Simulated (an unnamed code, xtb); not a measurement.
One start relaxed at several levels (xtb for GFN2-xTB, else the unnamed code in def2-TZVP; the unnamed code runs unrestricted): BH2O3 (intended: SMILES [O]B(O)O), torsions set: O3-B2-O4-H6 = 60 deg, O4-B2-O3-H5 = 60 deg.

```xyz
6

O      0.4774     1.1452    -1.2339
B      0.1231     0.2951    -0.3164
O      0.9771    -0.7217     0.0726
O     -1.1134     0.3815     0.2943
H      0.6313    -1.6073    -0.0614
H     -1.0953     0.5071     1.2447
```
Charge 0, spin multiplicity 2.

Bonds are judged by distance (1.2 times the sum of covalent radii, 1.32 for bridging hydrogen, 1.5 where pieces are held stiffly; atoms across a flat four-ring of two O, N, S or halogen bridges, and doubly bridged s-block atoms, are not joined).

The multiplicity alone is fixed; the levels may sit in different spatial states.

```tsv
level	first stationary point	lowering from it (kcal/mol)	final structure	point group	B–O bonds (Å)	O–H bonds (Å)	lowest mode (cm⁻¹)	rough cost (core-s, shared machine)
GFN2-xTB	minimum	0.0	same bonds	C2v	1.303 to 1.381	0.959	289	-
PBE	minimum	0.0	same bonds	C2	1.370 to 1.382	0.971	155	60
B3LYP (VWN5)	minimum	0.0	same bonds	C2	1.367 to 1.379	0.961	136	100
```

GFN2-xTB: Another start of this set ends 7.15 kcal/mol lower at this level (same bonds; that end against this one: sorted bond angles differing by up to 11°; Cs).
GFN2-xTB: This xTB method has no spin polarisation; the multiplicity only sets the occupations.
PBE: Another start of this set ends 6.71 kcal/mol lower at this level (same bonds; that end against this one: another conformation, H–O–B–O torsions 0/180° against 27/153°; C2v).
PBE, B3LYP (VWN5): At the end point <S²> = 0.75.
B3LYP (VWN5): Another start of this set ends 4.84 kcal/mol lower at this level (same bonds; that end against this one: another conformation or arrangement; C2v).
